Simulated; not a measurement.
Geometry optimisation, RKS PBE/def2-SVP.

The input (input.yaml):

```yaml
crystal:
  periodic: [false, false, false]
  atoms:
    - { symbol: B, position_ang: [-1.4302, -0.1737, 0.2246] }
    - { symbol: C, position_ang: [0.0813, 0.1536, 0.0474] }
    - { symbol: "N", position_ang: [0.41611, 1.5235, -0.19003] }
    - { symbol: C, position_ang: [1.15458, -0.59164, 0.78653] }
    - { symbol: S, position_ang: [1.05063, -1.01275, -0.99853] }
    - { symbol: H, position_ang: [-1.9373, -0.2878, 1.286] }
    - { symbol: H, position_ang: [-2.165, -0.1176, -0.7254] }
    - { symbol: H, position_ang: [0.11181, 2.12032, 0.58948] }
    - { symbol: H, position_ang: [-0.05968, 1.89439, -1.09565] }
    - { symbol: H, position_ang: [1.99016, -0.03711, 1.08058] }
    - { symbol: H, position_ang: [0.68012, -1.43292, 1.40939] }
basis:
  gaussian: { orbitals: def2-SVP }
hamiltonian:
  xc: pbe
relax:
  f_tol: 0.015
  max_steps: 40
```

Launched with:

```bash
$ dft run input.yaml --threads 2 --pin off --max-ram 3072MiB --backend cpu --events-out ev --progress --plain --runs-dir out
```

**Question.** Where does it end, and by what steps?

**Answer.** It converged. After 16 steps the energy has fallen by 1.553 eV; H8 moved furthest, 1.18 Å. Joined: B1–S5.

| step | energy less start (eV) | largest force component (eV/Å) | accepted |
| --- | --- | --- | --- |
| 0 | 0.0000 | 3.261 | yes |
| 1 | -0.2985 | 1.089 | yes |
| 2 | -0.3599 | 0.441 | yes |
| 3 | -0.4696 | 0.523 | yes |
| 4 | -0.6047 | 0.712 | yes |
| 5 | -0.7946 | 0.745 | yes |
| 6 | -0.9906 | 0.751 | yes |
| 7 | -1.0454 | 1.311 | yes |
| 8 | -1.2709 | 1.345 | yes |
| 9 | -1.2951 | 1.837 | yes |
| 10 | -1.4354 | 1.970 | yes |
| 11 | -1.5193 | 0.556 | yes |
| 12 | -1.4529 | 0.967 | no |
| 13 | -1.5514 | 0.188 | yes |
| 14 | -1.5528 | 0.075 | yes |
| 15 | -1.5532 | 0.015 | yes |
| 16 | -1.5532 | 0.005 | yes |

```xyz
11
Properties=species:S:1:pos:R:3
B -1.292 -0.436 -0.065
C -0.062 0.465 0.355
N 0.206 1.723 -0.008
C 0.984 -0.454 0.862
S 0.438 -1.347 -0.679
H -1.806 -1.114 0.814
H -2.005 -0.013 -0.966
H 1.153 2.109 0.025
H -0.483 2.228 -0.569
H 2.038 -0.106 0.865
H 0.723 -1.016 1.780
```

The run took 20 s on 2 threads of Intel(R) Xeon(R) 6975P-C (Granite Rapids), on a shared host, peak memory 0.17 GiB.
